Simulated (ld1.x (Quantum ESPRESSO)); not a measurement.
Pseudopotential generation for Lu: ultrasoft, Wu–Cohen, fully relativistic.

* Element: Lu
* Generator: ld1.x (Quantum ESPRESSO) 7.5
* Type: ultrasoft
* Functional: Wu–Cohen
* Relativity: fully relativistic
* Frozen core: [Kr] 4d10
* Valence charge: 25
* Reference configuration: 4f13 5s2 5p6 5d2 6s2 6p0
* Partial waves: 5s (bound): rcut 1.50, rcutus 1.85 bohr; 6s (bound): rcut 1.50, rcutus 1.85 bohr; 5p (bound): rcut 1.95, rcutus 2.35 bohr; 6p (bound, empty): rcut 1.95, rcutus 2.35 bohr; 5d (bound): rcut 1.75, rcutus 2.15 bohr; 5d channel at 0.95 Ry: rcut 1.75, rcutus 2.15 bohr; 4f (bound): rcut 0.75, rcutus 0.95 bohr; 4f channel at -0.75 Ry: rcut 0.75, rcutus 0.95 bohr
* Local potential: all-electron potential smoothed inside 1.40 bohr (lloc = -1)
* Core correction: a·sin(br)/r model core inside 0.50 bohr
* Augmentation charge: PSQ, inside the norm-conserving radii

Open shells are filled in proportion to 2j + 1 (rel_dist='average').

All-electron outer shells of the reference configuration (Wu–Cohen, scalar-relativistic, ld1.x):

```tsv
shell	level (eV)	outermost node (bohr)	outermost maximum (bohr)
4p	-366.39	0.25	0.47
4d	-199.94	0.23	0.48
5s	-65.17	0.56	1.04
5p	-34.86	0.61	1.18
4f	-16.78	–	0.47
6s	-5.04	1.39	2.93
5d	-2.83	0.68	1.71
6p	-1.35	1.68	4.05
```

Calculated quality:

- Configuration tests: test run stopped at test 1 of 7 (negative rho)
- Lowest eigenvalue of the overlap operator: -0.42 (p1/2 channel); it is negative, so in a basis up to 400 Ry S is not positive definite and the file is unfit for use
- Density cutoff estimated by the generator: 1021 Ry

The ghost test of this file was not conclusive. Its overlap operator is not positive definite in a basis up to 400 Ry (lowest eigenvalue p1/2 -0.42, p3/2 -0.32), so the file is unfit for use: the generalised eigenproblem breaks down once the basis is large enough, and its test numbers describe a broken file.

Generation and tests took about 2.5 s on one core of a shared server CPU.
